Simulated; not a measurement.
The numbers below are computed, except where a source is named.
Question: These are the eigenvalues of the occupied orbitals of an atom or ion with whole-number occupations (hartree). Level of theory: scalar-relativistic Kohn-Sham, PBEsol, spin-polarised, spherical densities, finite nucleus; Fermi nuclear charge, rms radius of each element as measured or else 0.836 A^(1/3) + 0.57 fm (a radial shooting solver on a logarithmic mesh with Libxc functionals).

orbital  eigenvalue
1s up     -5264.363
1s down   -5264.362
2s up     -1039.143
2s down   -1039.080
2p up     -840.8139
2p down   -840.7575
3s up     -288.9651
3s down   -288.9338
3p up     -234.9140
3p down   -234.8807
3d up     -193.9421
3d down   -193.8921
4s up     -96.02573
4s down   -95.96707
4p up     -78.32204
4p down   -78.26614
4d up     -62.65488
4d down   -62.58847
4f up     -46.90341
4f down   -46.83505
5s up     -40.79591
5s down   -40.52802
5p up     -34.65017
5p down   -34.34270
5d up     -28.67736

Which element is it, and in what charge state? The configuration may be excited. Open shells, if any, are filled with parallel spins first.

Answer: Z = 100, fermium, charge +27: Fm27+ in [Xe] 4f14 5d5. The list shows which subshells hold electrons but not how many an open one holds; the 1s level, -5264.4 hartree, gives Z - s = 102.6 by -(Z - s)^2/2, which with screening and relativity narrows Z to a few neighbours, and the depths of the outer levels then fix element, charge and occupations together.

Run time: the run behind this took 0.28 s (wall time) on one thread (processor not recorded).
